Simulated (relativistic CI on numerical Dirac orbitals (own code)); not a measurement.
# What each ingredient does to the levels of Cm III

Base calculation: Dirac-Coulomb-Breit CI, KLI orbitals optimised for each configuration, a model potential for QED, valence Slater integrals scaled by 0.85, P86 correlation energy added to each configuration.

Configuration list (outside the closed core [Rn]): 5f8, 5f7 7s, 5f7 6d, 5f7 7p, 5f6 7s2, 5f7 8s, 5f7 8p. Levels of other configurations are missing.

The lowest level and the first level of each name with at least 55 % of one term (blank where a level has no safe partner in the second run):

| Level | Base (cm⁻¹) | Shift (cm⁻¹) |
| --- | --- | --- |
| 5f7 6d 9D°_2 | 0.0 | 0.0 |
| 5f7 6d 9D°_3 | 323.0 | -78.3 |
| 5f7 6d 9D°_4 | 882.3 | -213.9 |
| 5f7 7s 9S°_4 | 1502.4 | -645.0 |
| 5f7 6d 9D°_5 | 1938.7 | -212.1 |
| 5f8 7F_6 | 3367.8 | -3273.0 |
| 5f7 6d 9D°_6 | 3938.2 | -164.1 |
| 5f7 7s 7S°_3 | 5674.2 | -1279.9 |
| 5f8 7F_5 | 7150.2 | -3105.9 |
| 5f8 7F_4 | 7271.5 | -3681.5 |
| 5f8 7F_3 | 9456.7 | -3304.2 |
| 5f8 7F_2 | 10077.6 | -3521.9 |
| 5f8 7F_1 | 11092.1 | -3300.4 |
| 5f8 7F_0 | 11346.8 | -3360.1 |
| 5f7 6d 7D°_4 | 12816.1 | -1748.2 |
| 5f7 6d 7D°_5 | 13403.9 | -1514.7 |
| 5f7 6d 7D°_3 | 13508.2 | -1643.9 |
| 5f7 6d 7D°_2 | 14015.6 | -1631.4 |
| 5f7 6d 7D°_1 | 14696.5 | -1511.1 |
| 5f8 5L_10 | 21033.0 | -5101.1 |
| 5f7 6d 7F°_1 | 22093.5 | -2739.0 |
| 5f7 6d 7F°_0 | 22518.1 | -2693.7 |

Correlation outside the listed configurations is missing or only estimated: errors of thousands of cm⁻¹ between configurations and terms are usual at this charge. Rates and lifetimes follow the computed energies and can be off by large factors. The fine structure of a lone outer electron comes out too small, for d and f at times inverted, and misplaced configurations move strength between like terms. The computed lowest level isn't the tabulated ground level, which NIST ASD gives as 5f8 7F6.

(1) One thing was changed in a second run, which moved the levels as shown. Which?
A. QED terms removed
B. configuration mixing switched off
C. self-excluded LDA correlation estimate
D. valence Slater integrals scaled by 0.75
E. only the first 3 configurations
F. Breit term removed

Answers

(1) D. Valence Slater integrals scaled by 0.75. Scaling acts on the splittings between terms and on the mixing, and leaves the fine structure of pure LS terms nearly alone; in jj coupling it moves the levels of one term differently.

LS names give the leading component of a level, which can be under half, so a name can repeat, a term be missing and a line seem to break the LS rules.

Two timed runs behind this needed 14 s of wall time each, on one thread (processor not recorded).
